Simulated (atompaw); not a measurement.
## Pseudopotential generation for Sn (Z = 50): PAW (atompaw), LDA (PW92), scalar-relativistic.

```json
{"Element": "Sn", "Generator": "atompaw 4.2.0.5", "Type": "PAW", "Functional": "LDA (PW92)", "Relativity": "scalar-relativistic", "Frozen core": "[Kr] 4d10", "Valence charge": "4", "Reference configuration": "5s2 5p1 (charge +1)", "Partial waves": "5s (bound): rc 2.20 bohr; 5s channel at -0.75 Ry: rc 1.75 bohr; 5p (bound): rc 2.20 bohr; 5p channel at -0.3 Ry: rc 2.20 bohr; 5d channel at 0.2 Ry: rc 2.20 bohr; 5d channel at 2.1 Ry: rc 2.20 bohr", "Local potential": "bessel scheme, radius 1.45 bohr", "Core correction": "smooth core density matched at 2.10 bohr", "Augmentation charge": "besselshape compensation charge, radius 1.95 bohr; PAW radius 2.20 bohr; waves and projectors: custom polynom2 7 10 vanderbiltortho"}
```

All-electron outer shells of the reference configuration (LDA (PW92), scalar-relativistic, ld1.x):

```
shell  level (eV)  outermost node (bohr)  outermost maximum (bohr)
   5s      -18.16                   0.98                      1.97
   5p      -10.52                   1.08                      2.40
```

Problem. Does this generation succeed?

Solution. No. atompaw 4.2.0.5 stopped with "atompaw: The overlap operator has at least one negative eigenvalue!": the overlap operator built from these waves and projectors is not positive definite.

The atompaw run behind this lasted 2.8 s of wall time on one thread (processor not recorded).
